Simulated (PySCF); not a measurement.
**Working with the constants of FrO**

BP86 constants of FrO, doublet, unpaired electrons σ ↑ (PySCF, spin-free X2C with a Gaussian nucleus, basis sets Fr cc-pVTZ-X2C, O cc-pVTZ-DK; masses 223.0197 and 15.9949 u):

- ωe: 355.2 cm⁻¹
- ωexe: 1.46 cm⁻¹
- Be: 0.20789 cm⁻¹
- αe: 0.00136 cm⁻¹

Task: What force constant and bond length do these constants imply?

Result: Reduced mass μred = 14.925 u; k = 5.8918×10⁻⁷·μred·ωe² (u, cm⁻¹, mdyn/Å) = 1.11 mdyn/Å; Re = √(16.8576/(μred·Be)) (u, cm⁻¹, Å) = 2.331 Å.

Task: Estimate the centrifugal constant D from the Kratzer relation and find the Dunham coefficient a1.

Result: D = 4Be³/ωe² = 2.85e-07 cm⁻¹; a1 = −1 − αeωe/(6Be²) = -2.86.

Spin–orbit coupling is left out, which matters for elements this heavy, above all for dissociation energies. The state was picked by a PBE0 search and need not be the measured ground state.
